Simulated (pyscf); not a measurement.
A first-order saddle from PySCF, ωB97X-D3(BJ)/def2-SVP:

```
C
O 1 1.2623
O 1 1.2742 2 111.35
O 1 1.3110 2 123.85 3 -180.00
H 4 0.9682 1 108.56 2 -179.99
H 3 1.2893 1 70.57 2 0.00
```
Charge 0, spin multiplicity 1.

Surface: singlet, charge 0. Lowest wavenumbers (cm⁻¹): 1950i, 541, 543, 721, 797.

### Question
Name the species on either side of this saddle.

### Answer
O=C(OH)–OH ⇌ O=C(OH)–OH, a hydrogen shift read from left to right: H–O broken and H–O formed. At CCSD(T)/def2-TZVPP + ΔMP2(QZVPP) it lies +162.9 kJ/mol from the left side and +162.9 kJ/mol from the right (each side as separated species at their lowest minima found). On the product side the descent ends in the cis–trans conformer of carbonic acid (one O–H turned away from the C=O; no frequency run), 7.7 kJ/mol over the lowest minimum found and 154.6 kJ/mol under the saddle at ωB97X-D3(BJ)/def2-TZVP. This is the saddle that the search found; another between the same sides may lie lower. The CCSD(T) − MP2 part came from the unnamed code, without density fitting, on the same reference.
